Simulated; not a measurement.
Calculated with an electronic-structure code (gas phase, PBE0-D4/def2-TZVP geometries, no zero-point term in ΔE). CCSD(T)/CBS is the MP2 limit (def2-TZVPP, def2-QZVPP) plus CCSD(T) − MP2 in def2-TZVPP, frozen cores. DFT in def2-TZVPP. One conformer a species, not always the lowest.

`FC(F)(F)O[SiH3]` + `O[SiH2][SiH3]` → `[SiH3]O[SiH2][SiH3]` + `OC(F)(F)F`  (ligand exchange at the Si–O bond)

```json
{"level": "revPBE-D4", "ΔE (kJ/mol)": "-19.8"}
{"level": "MP2/CBS(def2)", "ΔE (kJ/mol)": "-21.2"}
```

Problem. What does CCSD(T)/CBS give? (Estimate.)

Solution. Computed: -21.3 kJ/mol. The listed levels differ from it by 1.5, 0.1 kJ/mol.

Largest T1 diagnostic among the species: 0.012.

At CCSD(T), def2-SVP lies −4.6 kJ/mol from the extrapolated value and def2-TZVPP −0.6 kJ/mol. The D4 term adds −4.0 kJ/mol with B3LYP and −2.4 kJ/mol with PBE0; it sums over pairs of atoms, weighted by their polarisabilities, and B3LYP, whose exchange is more repulsive, gets the larger term. From PBE to PBE0 (25 % exact exchange), in def2-TZVPP and without D4, ΔE moves by −3.3 kJ/mol.

B3LYP here is the variant with VWN-RPA as its local correlation; programs differ in this.

CCSD(T)/CBS has its own doubt, a few kJ/mol and more with outer-core shells, so smaller differences from it don't rank the levels.

Wall-clock times of runs on species here (6 to 12 atoms): revPBE-D4/def2-TZVPP single point (4 runs), 1.3 to 1.8 s each; PBE0-D4/def2-TZVP vibrational analysis (4 runs), 60 s to 2.3 min each. They ran on 2 to 4 threads of AMD EPYC 7R13 or Arm Neoverse V1 (where recorded). Some hosts were shared, and the program was a development build.
